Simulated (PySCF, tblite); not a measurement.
Isomers of C6H11P, one GFN2-xTB conformer each. Single-point energies are computed at PBE0/pcSseg-1 (PySCF, gas phase, no added dispersion term), electronic only.

```json
{"SMILES": "CC(C)(C)P1C=C1", "GFN2-xTB relative energy (kJ/mol)": "196.0"}
{"SMILES": "CC1=CP(C)CC1", "GFN2-xTB relative energy (kJ/mol)": "6.1"}
{"SMILES": "CC1=CCP(C)C1", "GFN2-xTB relative energy (kJ/mol)": "0.0"}
{"SMILES": "CC1=CP1C(C)C", "GFN2-xTB relative energy (kJ/mol)": "174.8"}
{"SMILES": "C#CCP(C)CC", "GFN2-xTB relative energy (kJ/mol)": "168.5"}
```

Conformers: `[CH3:1][C:2]1=[CH:3][P:4]([CH3:5])[CH2:6][CH2:7]1` with C2–C3–P4–C5 90°, C3–P4–C6–C7 16°, P4–C6–C7–C2 -20°, C1–C2–C7–C6 -167°; `[CH3:1][C:2]1=[CH:3][CH2:4][P:5]([CH3:6])[CH2:7]1` with C2–C3–C4–P5 -14°, C3–C4–P5–C6 -79°, C4–P5–C7–C2 -18°, C1–C2–C7–P5 -167°; `[CH3:1][C:2]1=[CH:3][P:4]1[CH:5]([CH3:6])[CH3:7]` with C3–P4–C5–C6 79°; `[CH:1]#[C:2][CH2:3][P:4]([CH3:5])[CH2:6][CH3:7]` with C2–C3–P4–C5 -69°, C3–P4–C6–C7 175°.

**Question.** What does PBE0/pcSseg-1 give for the same structures?

**Answer.** 
| SMILES | PBE0/pcSseg-1 E (Eh) | PBE0/pcSseg-1 (kJ/mol) | GFN2-xTB (kJ/mol) | point group |
| --- | --- | --- | --- | --- |
| CC1=CCP(C)C1 | -576.14299 | 0.0 | 0.0 | C1 |
| CC1=CP(C)CC1 | -576.14101 | 5.2 | 6.1 | C1 |
| CC1=CP1C(C)C | -576.08333 | 156.6 | 174.8 | C1 |
| C#CCP(C)CC | -576.07773 | 171.3 | 168.5 | C1 |
| CC(C)(C)P1C=C1 | -576.07388 | 181.4 | 196.0 | Cs |

Both levels put the same isomer lowest; measured from each level's own lowest isomer, the values differ by up to 18.2 kJ/mol (CC1=CP1C(C)C: 174.8 against 156.6). As drawn, the highest has a three-membered ring, which the lowest lacks. Neighbours about 10 kJ/mol apart or less (CC1=CCP(C)C1 and CC1=CP(C)CC1; C#CCP(C)CC and CC(C)(C)P1C=C1) can change places with a better method, another conformer or zero-point energy.

**Question.** Which frontier levels, dipoles and rotational constants go with these structures?

**Answer.** 
```json
{"SMILES": "CC1=CCP(C)C1", "HOMO (eV, PBE0/pcSseg-1)": "-6.53", "LUMO (eV)": "0.55", "dipole (D)": "1.47", "A, B, C (MHz)": "3706, 1668, 1480"}
{"SMILES": "CC1=CP(C)CC1", "HOMO (eV, PBE0/pcSseg-1)": "-6.23", "LUMO (eV)": "0.12", "dipole (D)": "1.95", "A, B, C (MHz)": "3826, 1622, 1419"}
{"SMILES": "CC1=CP1C(C)C", "HOMO (eV, PBE0/pcSseg-1)": "-6.18", "LUMO (eV)": "0.11", "dipole (D)": "1.78", "A, B, C (MHz)": "3177, 1664, 1413"}
{"SMILES": "C#CCP(C)CC", "HOMO (eV, PBE0/pcSseg-1)": "-6.72", "LUMO (eV)": "0.79", "dipole (D)": "1.58", "A, B, C (MHz)": "5372, 1108, 1003"}
{"SMILES": "CC(C)(C)P1C=C1", "HOMO (eV, PBE0/pcSseg-1)": "-6.38", "LUMO (eV)": "-0.24", "dipole (D)": "1.47", "A, B, C (MHz)": "3421, 1705, 1662"}
```

**Question.** What happens when harmonic zero-point energies from GFN2-xTB frequencies are added?

**Answer.** 
| SMILES | ZPE (kJ/mol) | electronic (kJ/mol) | with ZPE (kJ/mol) |
| --- | --- | --- | --- |
| CC1=CCP(C)C1 | 396.9 | 0.0 | 0.0 |
| CC1=CP(C)CC1 | 398.4 | 5.2 | 6.7 |
| CC1=CP1C(C)C | 394.5 | 156.6 | 154.3 |
| C#CCP(C)CC | 388.0 | 171.3 | 162.4 |
| CC(C)(C)P1C=C1 | 393.3 | 181.4 | 177.9 |

The zero-point energies span 10.4 kJ/mol. The order is unchanged.

Wall time of the runs with 18 atoms in the input, where recorded: PBE0/pcSseg-1 NMR shielding in PySCF (5 runs), 14 to 95 s each. They ran on one thread of AMD EPYC 9R45 or Arm Neoverse V1 (where recorded). Each time covers all that its run computed. Some hosts were shared, so the times are rough.
